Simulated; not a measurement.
Reactions of Cl₃ISi (`Cl[Si](Cl)(Cl)I`).

Isolated molecules relaxed with PBE0-D4/def2-TZVP; ΔE leaves out vibrations. CCSD(T)/CBS is the MP2 limit (def2-TZVPP, def2-QZVPP) plus CCSD(T) − MP2 in def2-TZVPP, frozen cores. This one scheme is used for every species, atoms too. DFT in def2-TZVPP. B3LYP here is the variant with VWN-RPA as its local correlation; programs differ in this. No spin–orbit coupling; open shells (•) take unrestricted orbitals. Spin–orbit coupling would lower the free atoms: strongly for I. Elements past krypton have def2 core potentials. For I, Te outer-core shells are correlated without core-valence functions, so the limit isn't a true one: a few kJ/mol of doubt a bond, and 10 to 20 or more in all where bonds break to atoms. Scalar relativity is left out up to krypton. One conformer a species, not always the lowest. Close contacts that the SMILES don't draw, and that count in the energies: Cl···Zn 2.90 Å in `[CH3][Zn][S][Si](Cl)(Cl)Cl`.

```json
{"reaction": "`Cl[Si](Cl)(Cl)I` + `C=CS[Si](F)(F)F` → `C=CS[Si](Cl)(Cl)Cl` + `F[Si](F)(F)I`", "CCSD(T)/CBS(def2) (kcal/mol)": "0.9"}
{"reaction": "`Cl[Si](Cl)(Cl)I` + `[CH3][Zn][S][Si](F)(F)F` → `[CH3][Zn][S][Si](Cl)(Cl)Cl` + `F[Si](F)(F)I`", "CCSD(T)/CBS(def2) (kcal/mol)": "-0.1"}
{"reaction": "`Cl[Si](Cl)(Cl)I` + H–F → `F[Si](Cl)(Cl)I` + HCl", "CCSD(T)/CBS(def2) (kcal/mol)": "?"}
{"reaction": "`Cl[Si](Cl)(Cl)I` + propane → `CC(C)[Si](Cl)(Cl)Cl` + HI", "CCSD(T)/CBS(def2) (kcal/mol)": "15.2"}
{"reaction": "`Cl[Si](Cl)(Cl)I` → `ClI` + `Cl[Si]Cl`", "CCSD(T)/CBS(def2) (kcal/mol)": "92.9"}
{"reaction": "`Cl[Si](Cl)(Cl)I` + HI → `Cl[Si](Cl)(I)I` + HCl", "CCSD(T)/CBS(def2) (kcal/mol)": "2.3"}
{"reaction": "`Cl[Si](Cl)(Cl)I` + `BCCI` → `Cl[Si](Cl)(I)I` + `BCCCl`", "CCSD(T)/CBS(def2) (kcal/mol)": "7.4"}
{"reaction": "`Cl[Si](Cl)(Cl)I` + `F[Si](F)(S)Cl` → `S[Si](Cl)(Cl)Cl` + `F[Si](F)(Cl)I`", "CCSD(T)/CBS(def2) (kcal/mol)": "?"}
{"reaction": "`Cl[Si](Cl)(Cl)I` → I• + `Cl[Si](Cl)Cl`•", "CCSD(T)/CBS(def2) (kcal/mol)": "?"}
{"reaction": "`Cl[Si](Cl)(Cl)I` + H₂Te → `Cl[Si](Cl)(Cl)[TeH]` + HI", "CCSD(T)/CBS(def2) (kcal/mol)": "4.5"}
```

**Question.** Fill in the missing values. (An estimate is asked.)

**Answer.** Computed: `Cl[Si](Cl)(Cl)I` + H–F → `F[Si](Cl)(Cl)I` + HCl: -10.6 kcal/mol; `Cl[Si](Cl)(Cl)I` + `F[Si](F)(S)Cl` → `S[Si](Cl)(Cl)Cl` + `F[Si](F)(Cl)I`: +0.5 kcal/mol; `Cl[Si](Cl)(Cl)I` → I• + `Cl[Si](Cl)Cl`•: +83.3 kcal/mol.

Largest T1 diagnostic: 0.013, for `[CH3][Zn][S][Si](F)(F)F`.

Wall-clock times of runs on species here (2 to 14 atoms): PBE0-D4/def2-TZVPP single point (23 runs), 0.15 to 12 s each on 2 to 4 threads, plus one NVIDIA H100 GPU for 5 of the runs; MP2/def2-QZVPP single point (14 runs), 4.5 to 22 s each on 2 to 4 threads, plus one NVIDIA H100 GPU for 3 of the runs; PBE0-D4/def2-TZVP relaxation (23 runs), 0.65 to 79 s each on 2 to 4 threads, plus one NVIDIA H100 GPU for 5 of the runs; PBE0-D4/def2-TZVP vibrational analysis (20 runs), 1.2 s to 3 min each on 2 to 4 threads, plus one NVIDIA H100 GPU for 3 of the runs. They ran on various AMD EPYC, Arm Neoverse and Intel Xeon processors (where recorded). Some hosts and some GPUs were shared, and the program was a development build.
